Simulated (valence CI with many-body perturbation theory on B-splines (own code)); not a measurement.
# Sensitivity of CI+MBPT for Cm32+

Calculated by relativistic CI+MBPT: four valence electrons over a frozen Dirac-Fock core [Kr] 4d10 4f14, a basis of 6 s, 6 p, 5 d, 3 f, 1 g functions for each j, with the one-electron correlation potential Σ1 (screened to all orders), the two-electron term Σ2, the three-electron term Σ3, Breit, model QED; selected single and double excitations, second order for the rest, scaled by the run's own slope (own B-spline code, finite nucleus).

The last digits are not significant, and no measured levels were compared; by estimate large intervals hold to a few tenths of a per cent, small ones and those within an open d or f shell to about a per cent. The list stops below the first excitations out of the core.

The reference run has the lowest level (5s^2 5p1/2^2) J=0 and an ionisation energy of 1140.12 eV. Its largest variational space holds 6853 state functions.

Levels are named by their leading jj configuration (3d3/2^4 stands for four electrons in 3d with j = 3/2), which in mixed levels can hold well under half, so a name can repeat and another be missing.

Changed runs:
A. size limit of the variational space 10000 → 3000; selection threshold (hartree) 2e-08 → 1e-06
B. factor on the speed of light 1 → 100; QED terms on → off
C. QED terms on → off
D. Davidson tolerance 2e-05 → 0.03 (bad on purpose)

Excitation energies of the reference run in cm⁻¹, and shifts in cm⁻¹:

```tsv
Level	Reference	A	B	C	D
(5s^2 5p1/2 5p3/2) J=1	728210	-1.5	-728192	-327	0
(5s^2 5p1/2 5p3/2) J=2	750895	-1.3		-324	0
(5s 5p1/2^2 5p3/2) J=2	1331260	-1.0		+6796	0
(5s 5p1/2^2 5p3/2) J=1	1406120	-1.4	-920259	+6679	0
(5s^2 5p3/2^2) J=2	1497130	-1.1		-620	0
(5s^2 5p3/2^2) J=0	1546450	0	-1460527	-617	0
Ionisation energy (eV)	1140.12	0	-107.55	+0.09	0
```

A blank means that the level has no clear partner in that run.

No effect on these energies: D.

Time and hardware: 5 timed runs behind this took 41 to 44 s of wall time each (median 42 s), on one thread of Intel Xeon 6975P-C (Granite Rapids). The hosts were shared, so the times are rough.
